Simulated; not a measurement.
The numbers below are computed, except where a source is named.
Species: Fm72+. Configuration: [Ar] 3d10. Level of theory: scalar-relativistic Kohn-Sham, exchange-only LDA, spin-polarised, spherical densities, point nucleus (a radial shooting solver on a logarithmic mesh with Libxc functionals).

Normalised radial functions P(r) = r R(r), r in bohr:

r	2p	3d
0.0007715	0.0362	0.0001
0.001063	0.0597	0.0002
0.001463	0.0985	0.0004
0.002031	0.1638	0.0010
0.002797	0.2678	0.0024
0.003852	0.4340	0.0055
0.005305	0.6938	0.0127
0.007364	1.0979	0.0293
0.01014	1.6642	0.0653
0.01397	2.4094	0.1420
0.01939	3.2891	0.3023
0.0267	4.0589	0.5973
0.03677	4.4070	1.0917
0.05063	4.0133	1.7931
0.07029	2.8395	2.5650
0.0968	1.4520	2.9834
0.1333	0.4744	2.6683
0.1851	0.0799	1.6463
0.2548	0.0060	0.6273
0.3509	0.0001	0.1216

2p: eigenvalue -27075 eV, 0 radial nodes, <r> = 0.0480 bohr, 90 % of the charge inside 0.0786 bohr. 3d: eigenvalue -9223.8 eV, 0 radial nodes, <r> = 0.120 bohr, 90 % of the charge inside 0.185 bohr.

Time and hardware: the calculation behind this needed 0.16 s of wall time on one thread (processor not recorded).
